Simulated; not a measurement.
Computed with an electronic-structure code on PBE0-D4/def2-TZVP structures; ΔE is electronic, products minus reactants. CCSD(T)/CBS adds triple-zeta CCSD(T) − MP2 to the extrapolated MP2 energy (def2 sets, frozen cores). This one scheme is used for every species. DFT in def2-TZVPP. B3LYP here is the variant with VWN-RPA as its local correlation; programs differ in this. One conformer a species, not always the lowest.

Reaction (ligand exchange at the Si–O bond): `CS[Si]O[SiH3]` + `CO[SiH](O)F` → `CO[SiH](F)O[SiH3]` + `CS[Si]O`

Question: Is it downhill or uphill in electronic energy at CCSD(T)/CBS, and by how much? (Best estimate.)

Answer: Computed: Downhill: ΔE = -12.4 kJ/mol.

Question: What do these levels give: r2SCAN-D4, B3LYP-D4, ωB97X-V, ωB97M-V, B2PLYP, PBE, HF/def2-TZVPP, MP2/def2-TZVPP, SCS-MP2/def2-TZVPP, CCSD/def2-TZVPP, SCS-MP2/def2-QZVPP, MP2/CBS(def2)? (An estimate is asked.)

Answer: the program gave: r2SCAN-D4 -11.7, B3LYP-D4 -9.9, ωB97X-V -12.9, ωB97M-V -12.4, B2PLYP -11.5, PBE -10.9, HF/def2-TZVPP -16.2, MP2/def2-TZVPP -11.2, SCS-MP2/def2-TZVPP -11.9, CCSD/def2-TZVPP -12.2, SCS-MP2/def2-QZVPP -13.1, MP2/CBS(def2) -12.7 kJ/mol.

Largest T1 diagnostic among the species: 0.014.

In def2-TZVPP, CCSD(T) changes the Hartree–Fock value by +5.3 kJ/mol (the triples alone add +1.3 kJ/mol) and MP2 changes it by +5.0 kJ/mol.

Wall-clock times of runs on species here (8 to 13 atoms): PBE0-D4/def2-TZVPP single point (4 runs), 2.2 to 8 s each on 2 to 4 threads, plus one NVIDIA H100 GPU for one of the runs; PBE0-D4/def2-TZVP vibrational analysis (2 runs), 1.8 to 2.1 min each on 4 threads. They ran on AMD EPYC 7R13 or Intel Xeon Platinum 8488C (where recorded). Some hosts and some GPUs were shared with other jobs. The program was a development build.
